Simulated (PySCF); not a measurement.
## Partial charges of `C[Si](C)(C)O[SiH]1NCCN1`

C5H16N2OSi2.
Cartesian coordinates in Å at the PBE0-D3(BJ)/def2-SVP level; atoms count from 1:
```xyz
26
C5H16N2OSi2 angstrom
C     -1.932    1.870   -0.217
Si    -1.661    0.018   -0.301
C     -3.173   -0.859   -0.970
C     -1.201   -0.641    1.394
O     -0.414   -0.293   -1.381
Si     1.234   -0.168   -1.322
N      2.096   -1.373   -0.430
C      2.595   -0.851    0.830
C      2.843    0.642    0.603
N      1.775    1.105   -0.268
H     -1.010    2.362    0.131
H     -2.190    2.278   -1.206
H     -2.745    2.126    0.481
H     -3.414   -0.501   -1.983
H     -3.002   -1.945   -1.029
H     -4.051   -0.686   -0.328
H     -0.338   -0.089    1.795
H     -0.933   -1.708    1.345
H     -2.037   -0.532    2.104
H      1.632   -0.086   -2.753
H      1.916   -2.367   -0.467
H      3.533   -1.346    1.136
H      1.873   -0.984    1.661
H      3.846    0.780    0.150
H      2.844    1.176    1.569
H      1.830    2.077   -0.547
```

Density: PBE0/pcSseg-1 (PySCF); schemes: Mulliken, IAO, Hirshfeld and ESP-fitted. The structure is a single PBE0-D3(BJ)/def2-SVP conformer in the gas phase; no vibrational or solvent corrections.

Q: Atoms with like bonding are taken together and averaged. Which atoms carry the highest charge in the Mulliken, IAO, Hirshfeld and ESP-fitted schemes?

A: The schemes don't all agree: Mulliken Si6 (+1.164); IAO Si2 (+1.298); Hirshfeld Si2 (+0.454); ESP-fitted Si2 (+1.228).

Q: Do the Mulliken, IAO, Hirshfeld and ESP-fitted schemes agree on where the charge is lowest?

A: The schemes don't all agree: Mulliken O5 (-0.777); IAO O5 (-0.872); Hirshfeld O5 (-0.320); ESP-fitted C1/C3/C4 (-0.799).

Q: Tabulate the Mulliken, IAO, Hirshfeld and ESP-fitted charges.

A: In e; atoms taken as equivalent share a row and are averaged (×n: the atom named and its like, n in all):

```csv
atom,environment,Mulliken,IAO,Hirshfeld,ESP-fitted
C1/C3/C4,Si-methyl carbon,-0.650,-0.737,-0.221,-0.799
Si2,oxygen-bound silicon,+1.095,+1.298,+0.454,+1.228
O5,siloxane oxygen,-0.777,-0.872,-0.320,-0.662
Si6,oxygen-bound silicon,+1.164,+1.269,+0.448,+0.864
N7/N10,silicon-bound nitrogen,-0.699,-0.700,-0.250,-0.704
C8/C9,sp3 carbon bound to nitrogen,-0.041,-0.135,-0.025,+0.014
H11 (×9),methyl hydrogen,+0.138,+0.150,+0.039,+0.173
H20,Si–H hydrogen,-0.135,-0.168,-0.089,-0.149
H21/H26,N–H hydrogen,+0.192,+0.257,+0.117,+0.351
H22/H24,methylene hydrogen,+0.114,+0.122,+0.034,+0.066
H23/H25,methylene hydrogen,+0.114,+0.120,+0.032,+0.053
```

Mean size of the charges over all atoms: IAO 0.378 e, ESP-fitted 0.361 e, Mulliken 0.334 e, Hirshfeld 0.125 e. Each set sums to the total charge, 0, to within 0.001 e. The ESP scheme fits charges at the nuclei, held to the total charge, to the electrostatic potential on points at 1.4 to 2.0 times the van der Waals radii.

Some averages cover members that differ in this geometry: C8/C9, ESP-fitted -0.076 to +0.104; N7/N10, ESP-fitted -0.772 to -0.636; H23/H25, ESP-fitted +0.024 to +0.082; C1/C3/C4, ESP-fitted -0.825 to -0.766 e.

Q: How closely do the schemes follow one another over all atoms?

A: Correlation coefficient and root-mean-square difference: Mulliken with IAO 1.00, 0.066 e; IAO with Hirshfeld 0.99, 0.346 e; Mulliken with Hirshfeld 0.99, 0.292 e; IAO with ESP-fitted 0.98, 0.114 e; Mulliken with ESP-fitted 0.97, 0.109 e; Hirshfeld with ESP-fitted 0.97, 0.317 e.

Q: Sum the charges by element, for elements with more than one atom.

A: 
| element | atoms | Mulliken | IAO | Hirshfeld | ESP-fitted |
| --- | --- | --- | --- | --- | --- |
| C | 5 | -2.033 | -2.480 | -0.712 | -2.370 |
| Si | 2 | +2.259 | +2.567 | +0.901 | +2.091 |
| N | 2 | -1.398 | -1.400 | -0.501 | -1.408 |
| H | 16 | +1.949 | +2.184 | +0.631 | +2.349 |

Q: How many electrons does the Hirshfeld scheme count on Si2?

A: Z − q = 14 − (+0.454) = 13.546.

Run time: the PBE0/pcSseg-1 NMR shielding run behind this (26 atoms in its input) needed 99 s on one thread of Arm Neoverse V1, with a peak memory of 1.3 GiB. The host was shared with other jobs, which can slow a run.
